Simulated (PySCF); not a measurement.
Computed with TPSSh-D3(BJ)/def2-TZVP // B3LYP-D3(BJ)/def2-SVP run with PySCF 2.14.0. Isolated molecules, 0 K electronic values unless said otherwise. One relaxed conformer stands for a flexible species; it need not be the lowest. 

Reference species (SMILES): `n1c(cccc1)-c1ccncc1` (N–C–C–C torsion 1°) (neutral, multiplicity 1).

```json
{
  "LUMO": "-2.17 eV",
  "S1 oscillator strength": "0.001"
}
```

Changed species: `c1cccc(-c2ncccn2)c1` (C–C–C–N torsion 180°) (2 ring CH replaced by N; the reference has 2 ring CH replaced by N).

Task: Predict the effect on the LUMO and S1 oscillator strength.

Result: the LUMO rises by 0.23 eV, to -1.94 eV; the S1 oscillator strength stays essentially unchanged.
